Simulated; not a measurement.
**Dy(Cp)2H in a box, plane waves**

DFT PBE, scalar-relativistic, plane waves, PAW, molecule in a box. The geometry was relaxed with Gaussian bases (TPSS; Dy lcecp-1-SVP with ECP55, C def2-SVP, H def2-SVP).

```yaml
crystal:
  lattice:
    - [15.03, 0.0, 0.0]
    - [0.0, 13.62, 0.0]
    - [0.0, 0.0, 13.86]
  atoms:
    - { symbol: Dy, position: [0.50000266, 0.49991777, 0.47124242], spin: 5.0 }
    - { symbol: C, position: [0.67593679, 0.4784207, 0.44991847] }
    - { symbol: C, position: [0.66397405, 0.57484728, 0.48735714] }
    - { symbol: C, position: [0.6315336, 0.56674743, 0.58380231] }
    - { symbol: C, position: [0.62352894, 0.46494347, 0.60615512] }
    - { symbol: C, position: [0.65064604, 0.41046256, 0.52335281] }
    - { symbol: H, position: [0.70060413, 0.46004993, 0.37806926] }
    - { symbol: H, position: [0.67852894, 0.64315712, 0.4489798] }
    - { symbol: H, position: [0.61805389, 0.62764244, 0.63309307] }
    - { symbol: H, position: [0.60241384, 0.43423789, 0.67531385] }
    - { symbol: H, position: [0.65420359, 0.33039648, 0.51809452] }
    - { symbol: C, position: [0.32406853, 0.52141483, 0.44991847] }
    - { symbol: C, position: [0.33603127, 0.42498899, 0.48735714] }
    - { symbol: C, position: [0.36847172, 0.43308884, 0.58380231] }
    - { symbol: C, position: [0.37647638, 0.53489207, 0.60615512] }
    - { symbol: C, position: [0.34935928, 0.58937372, 0.52335281] }
    - { symbol: H, position: [0.2994012, 0.53978561, 0.37806926] }
    - { symbol: H, position: [0.32147638, 0.35667841, 0.4489798] }
    - { symbol: H, position: [0.38195077, 0.3721931, 0.63309307] }
    - { symbol: H, position: [0.39759148, 0.56559765, 0.67531385] }
    - { symbol: H, position: [0.34580173, 0.66943906, 0.51809452] }
    - { symbol: H, position: [0.50000266, 0.49991777, 0.32467532] }
basis:
  ecutwfc: 420
  ecutrho_ratio: 4
kpoints:
  mp_grid: { grid: [1, 1, 1] }
hamiltonian:
  xc: pbe
scf:
  occupations: { method: gaussian, width: 0.01 }
output:
  forces: true
  eigenvalues: true
  populations: true
  hubbard: { sites: [{ species: Dy, l: f }] }
magnetization:
  spin_polarized: true
```

Command:
```sh
dft run input.yaml --threads 4 --pin off --max-ram 8192MiB --backend cpu --events-out ev --progress --plain --runs-dir out
```
It took 2.5 min on 4 threads of Arm Neoverse V2, on a shared host, peak memory 2.2 GiB.

Q: How does the SCF go?

A: 
```
SCF iter   1: F=—  HF=-13304.497454 eV  |F-HF|=—  |Δ(HF+E_count)|=         —  Δρ=1.73e-2 (↑1.61e-2 ↓1.73e-2)
Mixer restart at iter 1: flushing history
preconditioner: auto → Resta (q_TF=auto, 1.476 Å⁻¹)  ε∞=1.2  [insulator: Δε(μ)=0.202 eV  Ē_g=11.687 eV  σ=0.010 eV  W_gap=0.57  n_
spin=Collinear: Resta preconditioning applied to the charge; magnetization (m = ρ↑ − ρ↓) channel mixes plain (no charge-response k
SCF iter   2: F=—  HF=-13292.823548 eV  |F-HF|=—  |Δ(HF+E_count)|=    1.17e1  Δρ=9.02e-3 (↑8.98e-3 ↓9.02e-3)
...
SCF iter  20: F=—  HF=-13290.263871 eV  |F-HF|=—  |Δ(HF+E_count)|=   2.32e-6  Δρ=2.37e-6 (↑5.09e-7 ↓2.37e-6)
SCF iter  21: F=—  HF=-13290.263875 eV  |F-HF|=—  |Δ(HF+E_count)|=   3.81e-6  Δρ=2.24e-6 (↑7.80e-7 ↓2.24e-6)
SCF iter  22: F=—  HF=-13290.263877 eV  |F-HF|=—  |Δ(HF+E_count)|=   1.99e-6  Δρ=1.75e-6 (↑1.49e-6 ↓1.75e-6)
SCF iter  23: F=—  HF=-13290.263877 eV  |F-HF|=—  |Δ(HF+E_count)|=   4.06e-9  Δρ=7.74e-7 (↑5.00e-7 ↓7.74e-7)
SCF iter  24: F=-13290.263877 eV  HF=-13290.263877 eV  |F-HF|=2.85e-8  |Δ(HF+E_count)|=   7.02e-9  Δρ=9.88e-7 (↑1.33e-7 ↓9.88e-7)
```

Q: Which levels lie next to the highest filled one (eV, counted from it)?

A: Filled: -1.09, -1.08, -0.99, -0.94, -0.90, -0.86, -0.51, -0.37, -0.04, 0.00. Empty: 0.46, 0.59, 0.79, 1.19, 1.42, 2.74, 2.97, 3.03.

Q: How is the f shell of Dy1 filled?

A: Natural occupations, full = 1; up: 1.00, 1.00, 1.00, 1.00, 1.00, 1.00, 1.00; down: 0.00, 0.01, 0.06, 0.06, 0.14, 1.00, 1.00; in all 9.25 e.

Q: What forces are left at this geometry, relaxed with Gaussian bases (eV/Å)?

A: 
```
Dy   0.00  0.00 -0.08
C   -0.08  0.03  0.11
C   -0.06 -0.08  0.05
C    0.01 -0.07 -0.06
C    0.01  0.05 -0.09
C   -0.03  0.08 -0.01
H   -0.09  0.04  0.17
H   -0.06 -0.17  0.10
H    0.02 -0.15 -0.13
H    0.04  0.07 -0.18
H   -0.02  0.20  0.01
C    0.08 -0.03  0.11
C    0.06  0.08  0.05
C   -0.01  0.07 -0.06
C   -0.01 -0.05 -0.09
C    0.03 -0.08 -0.01
H    0.09 -0.04  0.17
H    0.06  0.17  0.10
H   -0.02  0.15 -0.13
H   -0.04 -0.07 -0.18
H    0.02 -0.20  0.01
H    0.00  0.00  0.14
```

The open shells may stand above their lowest state.

The forces come from the other functional as well as from the basis.

No frequency check is given that shows the relaxed geometry to be a minimum. An lcecp potential fixes the number of 4f electrons, so in runs with it no electron can move into or out of that shell.
